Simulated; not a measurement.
A set of 12 reactions (group exchange), with CCSD(T)/CBS values in kJ/mol:

```csv
reaction,ΔE
`C[SiH2][S][SbH2]` + CH₄ → `C[SiH2]C` + `[SH][SbH2]`,75.8
`FCCC[SiH3]` + `CO[SiH](Cl)Cl` → `[SiH3]O[SiH](Cl)Cl` + `CCCCF`,-165.0
`N[SiH](F)F` + `C#COC` → `CO[SiH](N)F` + `C#CF`,100.8
`CB(O)/C=C/F` + BH₃ → `BB(C)O` + `C=CF`,53.1
`S[SiH2]Cl` + `OC(F)(F)N[SiH3]` → `[SiH3]N[SiH2]S` + `OC(F)(F)Cl`,81.9
`[CH3][Ge][O][SiH3]` + `CCCCC(C)C` → `[SiH3][O][GeH]` + `CC(C)CCC(C)C`,44.3
`CCOCC#N` + `CO[SiH](N)Cl` → `CO[Si](C)(N)Cl` + `COCC#N`,-46.9
`CSB(O)CF` + SiH₄ → `OB([SiH3])CF` + CH₃SH,88.8
`[OH][Ti]([OH])([F])[Cl]` + CH₄ → `[CH3][Ti]([OH])([OH])[F]` + HCl,174.8
`C=C(C)S[SiH3]` + `[SiH3][SiH3]` → `C=C(C)[SiH2][SiH3]` + `[SiH3]S`,-33.1
`N[SiH](F)F` + `N=C(O)O` → `N[Si](O)(F)F` + `N=CO`,-151.9
`C=C[Se][SiH2]C` + `CC` → `CC[Se][SiH2]C` + `C=C`,3.1
```

Calculated with an electronic-structure code (gas phase, PBE0-D4/def2-TZVP geometries, no zero-point term in ΔE). CCSD(T)/CBS adds triple-zeta CCSD(T) − MP2 to the extrapolated MP2 energy (def2 sets, frozen cores). This one scheme is used for every species. Functionals use def2-TZVPP. def2 core potentials past Kr. For Ge, Sb, Se, Ti outer-core shells are correlated without core-valence functions, which leaves a few kJ/mol of doubt a bond. Scalar relativity is left out up to krypton. One conformer a species, not always the lowest.

(1) Give the mean, mean absolute and largest difference (level minus CCSD(T)/CBS, kJ/mol) for: r2SCAN-D4, PBE0-D4, ωB97X-V, ωB97M-V, r2SCAN, PBE0, HF/def2-TZVPP, SCS-MP2/def2-TZVPP, CCSD/def2-TZVPP, CCSD(T)/def2-TZVPP, SCS-MP2/def2-QZVPP, HF/CBS(def2), MP2/CBS(def2), CCSD/CBS(def2). (Estimate.)

The largest T1 diagnostic in the set is 0.024, for `[OH][Ti]([OH])([F])[Cl]` (customary mark 0.02).

CCSD(T)/CBS is a level of theory with its own doubt, and the functionals carry their triple-zeta basis error, so these figures describe this set and don't rank the functionals.

Answers

(1) The calculation gave: 
| level | mean | mean absolute | largest |
| --- | --- | --- | --- |
| r2SCAN-D4 | 3.8 | 4.8 | 18.2 |
| PBE0-D4 | 2.7 | 4.9 | 16.2 |
| ωB97X-V | 1.4 | 4.4 | 13.8 |
| ωB97M-V | 0.7 | 3.3 | 8.5 |
| r2SCAN | 3.9 | 5.1 | 18.6 |
| PBE0 | 2.7 | 5.7 | 17.2 |
| HF/def2-TZVPP | 1.0 | 6.5 | 12.8 |
| SCS-MP2/def2-TZVPP | 1.9 | 2.9 | 7.1 |
| CCSD/def2-TZVPP | -0.9 | 2.1 | -6.5 |
| CCSD(T)/def2-TZVPP | 0.5 | 2.0 | 4.3 |
| SCS-MP2/def2-QZVPP | 1.5 | 2.6 | 5.8 |
| HF/CBS(def2) | 0.6 | 6.6 | -13.9 |
| MP2/CBS(def2) | 3.0 | 4.6 | 9.4 |
| CCSD/CBS(def2) | -1.4 | 1.9 | -6.2 |

Wall-clock times of runs on species here (2 to 26 atoms): PBE0-D4/def2-TZVPP single point (46 runs), 0.2 to 9 s each on 2 to 6 threads, plus one NVIDIA H100 GPU for 6 of the runs; wB97X-V/def2-TZVPP single point (46 runs), 0.6 to 16 s each on 2 to 6 threads, plus one NVIDIA H100 GPU for 6 of the runs; MP2/def2-QZVPP single point (34 runs), 4.2 to 46 s each on 2 to 6 threads, plus one NVIDIA H100 GPU for 7 of the runs; PBE0-D4/def2-TZVP vibrational analysis (31 runs), 1.5 s to 7.9 min each on 2 to 4 threads. They ran on various AMD EPYC, Arm Neoverse and Intel Xeon processors (where recorded). Some hosts and some GPUs were shared with other jobs. The program was a development build.
